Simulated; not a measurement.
Reaction (ligand exchange at a B–C bond): `FB(F)c1ccccc1` + CH₃OH → `COB(F)F` + `c1ccccc1`

Program: an electronic-structure code. Geometries: PBE0-D4/def2-TZVP. ΔE: electronic, gas phase. CCSD(T)/CBS adds triple-zeta CCSD(T) − MP2 to the extrapolated MP2 energy (def2 sets, frozen cores). This one scheme is used for every species. One conformer a species, not always the lowest.

`FB(F)c1ccccc1`:

Z-matrix (Å, degrees):
```
B
F 1 1.324
C 1 1.543 2 121.8
F 1 1.324 2 116.4 3 -180.0
C 3 1.397 1 120.7 2 179.9
C 3 1.397 1 120.7 2 -0.1
C 5 1.384 3 120.7 1 180.0
H 5 1.085 3 119.4 1 -0.0
C 6 1.384 3 120.7 1 -180.0
H 6 1.085 3 119.4 1 0.0
C 7 1.388 5 119.8 3 -0.0
H 7 1.084 5 120.2 3 180.0
H 9 1.084 6 120.2 3 180.0
H 11 1.084 7 119.9 5 -180.0
```

CH₃OH:

Cartesian coordinates in Å:
```
C 0.312 -0.159 -0.065
O -1.083 0.034 -0.120
H 0.532 -1.062 -0.637
H 0.673 -0.308 0.960
H 0.867 0.673 -0.516
H -1.301 0.823 0.378
```

`COB(F)F`:

```xyz
8

C    -1.042    0.295   -0.139
O     0.315    0.663    0.036
B     1.296   -0.237    0.172
F     2.538    0.183    0.331
F     1.083   -1.548    0.154
H    -1.626    0.724    0.676
H    -1.395    0.709   -1.084
H    -1.170   -0.789   -0.147
```

`c1ccccc1`:

Z-matrix (Å, degrees):
```
C
C 1 1.387
C 1 1.388 2 120.0
H 1 1.084 2 120.0 3 -180.0
C 2 1.387 1 120.0 3 -0.0
H 2 1.084 1 120.0 3 180.0
C 3 1.387 1 120.0 2 0.0
H 3 1.084 1 120.0 2 180.0
C 5 1.388 2 120.0 1 0.0
H 5 1.084 2 120.0 1 180.0
H 7 1.084 3 120.0 1 180.0
H 9 1.084 5 120.0 2 180.0
```

```json
{"species": "`FB(F)c1ccccc1`", "HF/def2-SVP energy (Eh)": "-453.48588"}
{"species": "CH₃OH", "HF/def2-SVP energy (Eh)": "-114.95431"}
{"species": "`COB(F)F`", "HF/def2-SVP energy (Eh)": "-337.95207"}
{"species": "`c1ccccc1`", "HF/def2-SVP energy (Eh)": "-230.53602"}
```

Q: Work out ΔE.

A: ΔE = (-337.95207) + (-230.53602) − (-453.48588) − (-114.95431) = -0.04790 Eh = -30.1 kcal/mol. CCSD(T)/CBS gives -25.3 kcal/mol.

Largest T1 diagnostic among the species: 0.012.

At CCSD(T), def2-SVP lies −3.2 kcal/mol from the extrapolated value and def2-TZVPP −0.2 kcal/mol. Leaving LDA and LC-ωPBE aside and taking each functional with its dispersion term where it has one, the values, not all of them listed here, spread over 3.5 kcal/mol, from BHLYP-D4 to revPBE-D4. LDA lies −1.3 kcal/mol from PBE without D4. From BLYP to BHLYP (50 % exact exchange), in def2-TZVPP and without D4, ΔE moves by −1.6 kcal/mol.

Wall-clock times of runs on species here (6 to 14 atoms): revPBE-D4/def2-TZVPP single point (4 runs), 1.1 to 2.3 s each on 2 to 4 threads, plus one NVIDIA H100 GPU for one of the runs; BHLYP-D4/def2-TZVPP single point (4 runs), 1.3 to 3.4 s each on 2 to 4 threads, plus one NVIDIA H100 GPU for one of the runs; CCSD(T)/def2-SVP single point (4 runs), 0.55 to 7 s each on 2 to 4 threads, plus one NVIDIA H100 GPU for one of the runs; PBE0-D4/def2-TZVP vibrational analysis (3 runs), 29 s to 2.5 min each on 2 threads, plus one NVIDIA H100 GPU for one of the runs. They ran on AMD EPYC 7R13 or Arm Neoverse V1 (where recorded). Some hosts and some GPUs were shared with other jobs. The program was a development build.
